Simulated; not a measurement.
All-electron atom: Ce26+ in [Ar] 3d10 4s2 4p2 (the NIST ground configuration). Calculated with a radial shooting solver on a logarithmic mesh with Libxc functionals: Dirac Kohn-Sham, relativistic LDA (MacDonald-Vosko exchange, VWN5 correlation), spin-unpolarised, spherical densities, finite nucleus; open shells fill j = l - 1/2 first; Fermi nuclear charge, rms radius 4.8771 fm.

Radial electron density D(r) = 4 pi r^2 rho(r):

```
   r/bohr * D(r) (the largest magnitude, 98.2, reaches the edge; | marks zero)
 0.002911 |        *
 0.003309 |         *
 0.003731 |           *
 0.004207 |             *
 0.004743 |                *
  0.00539 |                   *
 0.006078 |                      *
 0.006853 |                         *
 0.007726 |                            *
 0.008781 |                                *
 0.009901 |                                   *
  0.01116 |                                     *
  0.01259 |                                        *
  0.01419 |                                         *
  0.01613 |                                          *
  0.01819 |                                          *
   0.0205 |                                          *
  0.02312 |                                        *
  0.02628 |                                       *
  0.02963 |                                     *
   0.0334 |                                     *
  0.03766 |                                     *
   0.0428 |                                        *
  0.04826 |                                           *
  0.05441 |                                               *
  0.06135 |                                                   *
  0.06973 |                                                      *
  0.07862 |                                                      *
  0.08864 |                                                    *
  0.09995 |                                                *
   0.1136 |                                           *
   0.1281 |                                       *
   0.1444 |                                      *
   0.1628 |                                       *
   0.1836 |                                          *
   0.2086 |                                             *
   0.2352 |                                            *
   0.2652 |                                        *
   0.2991 |                                *
   0.3399 |                       *
   0.3832 |                *
   0.4321 |           *
   0.4872 |        *
   0.5537 |      *
   0.6243 |     *
   0.7039 |   *
   0.7936 | *
    0.902 |*
    1.017 *
    1.147 *
    1.293 *
    1.469 *
    1.657 *
```

D(r) has 3 maxima, at r = 0.0172, 0.0755, 0.217 bohr, and minima at 0.0337, 0.143 bohr, inside which lie 2.03, 11.14 electrons.

Time and hardware: the calculation behind this took 0.09 s (wall time) on one thread (processor not recorded).
